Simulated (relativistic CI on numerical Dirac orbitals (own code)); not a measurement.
Slater and spin-orbit integrals, Ds12+

Computed by Dirac-Coulomb-Breit CI, orbitals from a KLI potential per configuration, model QED (radiative potential, 1s self-energy scaled to tabulated hydrogen-like ionisation energies), unscaled Slater integrals (own radial code, finite nucleus).

Slater integrals F^k, G^k are unscaled and averaged over j, outside the closed core [Xe] 4f14 5d10; ζ comes from projecting the Hamiltonian with its Breit term on Σ l·s of the shell.

- 5f12 6s2 6p6: F^2(5f,5f) = 141300, F^4(5f,5f) = 94773, F^6(5f,5f) = 70660, ζ(5f) = 12620 cm⁻¹; <r>(5f) = 0.7194, <r^2>(5f) = 0.5961 (bohr units).
- 5f14 6s2 6p4: F^2(6p,6p) = 96300, ζ(6p) = 241550 cm⁻¹; <r>(6p) = 1.111, <r^2>(6p) = 1.376 (bohr units).
- 5f13 6s2 6p5: ζ(5f) = 12234, F^2(5f,6p) = 87757, G^2(5f,6p) = 43870, G^4(5f,6p) = 35270, ζ(6p) = 245530 cm⁻¹; <r>(5f) = 0.725, <r^2>(5f) = 0.6058, <r>(6p) = 1.105, <r^2>(6p) = 1.361 (bohr units).

Averages of the first 10 configurations, taken without configuration mixing, which lowers the lowest level and can move excited configurations by several eV; other configurations of the list can lie among them:

| Configuration | Parity | States | Average energy above the lowest level (eV) |
| --- | --- | --- | --- |
| 5f12 6s2 6p6 | even | 91 | 51.9 |
| 5f14 6s2 6p4 | even | 15 | 30.6 |
| 5f13 6s2 6p5 | even | 84 | 40.1 |
| 5f12 6s2 6p5 6d | odd | 5460 | 121.9 |
| 5f14 6p6 | even | 1 | 176.9 |
| 5f14 6s 6p5 | odd | 12 | 101.6 |
| 5f13 6s 6p6 | odd | 28 | 113.4 |
| 5f13 6s2 6p4 6d | odd | 2100 | 109.4 |
| 5f12 6s2 6p5 6f | even | 7644 | 179.7 |
| 5f13 6s2 6p4 7s | odd | 420 | 131.2 |

Run time: the run behind this took 2.2 s (wall time) on one thread (processor not recorded).
